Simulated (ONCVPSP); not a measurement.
**Building the ONCV potential for thulium (PBEsol, fully relativistic).**

- Element: thulium
- Generator: ONCVPSP 4.0.1
- Type: optimised norm-conserving Vanderbilt (ONCV)
- Functional: PBEsol
- Relativity: fully relativistic
- Frozen core: [Kr] 4d10 5s2
- Valence charge: 21
- Reference configuration: 4f13 5p6 6s2
- Partial waves: 6s: rc 2.65 bohr, ncon 4, nbas 8, qcut 2.1 1/bohr, 2 projectors, debl 0.7 Ha; 5p: rc 2.15 bohr, ncon 4, nbas 9, qcut 5.9 1/bohr, 2 projectors, debl 2.6 Ha; d scattering state at 0.38 Ha: rc 2.15 bohr, ncon 3, nbas 6, qcut 4.1 1/bohr, 2 projectors, debl 1.6 Ha; 4f: rc 0.80 bohr, ncon 3, nbas 7, qcut 25.8 1/bohr, 2 projectors, debl 3.4 Ha
- Local potential: polynomial inside 0.60 bohr (lpopt 3, dvloc0 1 Ha)
- Core correction: polynomial model core, fcfact 0.65

Open shells are filled in proportion to 2j + 1.

In the d channel the program set the typed energies aside and used 0.050, 1.650 Ha (j = l + 1/2; the other j can differ).

All-electron outer shells of the reference configuration (PBEsol, scalar-relativistic, ld1.x):

```tsv
shell	level (eV)	outermost node (bohr)	outermost maximum (bohr)
5p	-26.94	0.64	1.26
6s	-3.89	1.49	3.33
4f	-3.14	–	0.50
```

Results:

* Cutoffs needed: 241 Ha and 315 Ha (the cutoffs (Ha) at which the residual kinetic energy of the hardest occupied pseudo-wave falls to 1 and 0.1 mHa per electron)
* Ghost test: ghosts flagged at negative energy: s at -646.0 eV, s at -93.3 eV, p3/2 at -174.5 eV, d5/2 at -1241.6 eV, p1/2 at -129.3 eV and 1 more; GHOST(+) flagged for s at 53.2 eV; a true bound ghost makes a file unfit for plane-wave use
* Configuration tests: tests left out (the all-electron energies of this program are off by 10 to 40 meV for near-neutral 4f atoms)
* rms error of d²Exc/dni dnj: 8.68 mHa without and 2.94 mHa with the model core

Generation and tests took about 7.5 s on one core of a shared server CPU.
